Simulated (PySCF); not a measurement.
## Assignment exercise: C$_{7}$H$_{12}$

Numbering as in the mapped SMILES `[CH2:1]=[C:2]([CH3:3])[C:4](=[CH2:5])[CH2:6][CH3:7]` (H(Xn): hydrogen on atom n). Ha(C5) is cis to C2; Ha(C1) is cis to C3; Hb(C5) is trans to C2; Hb(C1) is trans to C3.

[PySCF: GIAO PBE0/pcSseg-1 shieldings; GFN2-xTB structure; no solvent model; non-relativistic Hamiltonian; one conformer; averaged over atoms made equivalent by symmetry, fast rotation or ring inversion]

Referencing at the same level of theory: 13C, 1H against TMS.

(1) Assign these signals to the numbered atoms. 13C{1H} NMR (computed): δ 157.9, 148.0, 119.9, 119.2, 33.0, 24.4, 18.9.

(2) Assign these signals to the numbered atoms. 1H NMR (500 MHz, computed): δ 5.42 (m, 1H), 5.38 (m, 1H), 5.36 (m, 1H), 5.25 (m, 1H), 2.44 (q, 2H), 2.03 (s, 3H), 1.16 (t, 3H).

Answers

(1) 
157.9 → C4, fully substituted alkene carbon: the olefinic region
148.0 → C2, fully substituted alkene carbon
119.9 → C1, terminal =CH2 carbon: as expected for a trigonal carbon in a double bond
119.2 → C5, terminal =CH2 carbon
33.0 → C6, allylic sp3 CH2: saturated and bonded to C and H only
24.4 → C3, allylic methyl carbon: saturated and bonded to C and H only
18.9 → C7, methyl carbon: saturated and bonded to C and H only

C1 and C5 lie closer than the usual error of such a calculation, so a measured spectrum could show them in the other order.

(2) 
| δ (ppm) | atoms | environment | reason |
| --- | --- | --- | --- |
| 5.42 | Ha(C1) | hydrogen on a terminal =CH2 carbon | olefinic region |
| 5.38 | Hb(C1) | hydrogen on a terminal =CH2 carbon | – |
| 5.36 | Hb(C5) | hydrogen on a terminal =CH2 carbon | – |
| 5.25 | Ha(C5) | hydrogen on a terminal =CH2 carbon | – |
| 2.44 | H(C6) | hydrogen on an allylic sp3 CH2 | allylic position |
| 2.03 | H(C3) | hydrogen on an allylic methyl carbon | allylic position |
| 1.16 | H(C7) | hydrogen on a methyl carbon | – |

Ha(C1) and Hb(C1); Hb(C1) and Hb(C5); Hb(C5) and Ha(C5) lie closer than the usual error of such a calculation, so a measured spectrum could show them in the other order.

Shifts are as computed. Against solution values, carbons near 30 ppm lie about +3 ppm off and those near 130 ppm about +5 ppm. Of 1211 compounds with measured shifts, 218 miss one by over three times the rms of a fit or turn the order of signals round; such compounds aren't used in these exercises. No couplings were computed; multiplicities are counted from neighbouring protons, with m where these are inequivalent, close in shift, in a saturated or five-membered ring or joined by F or P, and br s for small geminal =CH2 splittings.

The PBE0/pcSseg-1 NMR shielding run behind this (19 atoms in its input) took 19 s (wall time) on one thread of Arm Neoverse V2, with a peak memory of 0.76 GiB. The host was shared with other jobs.
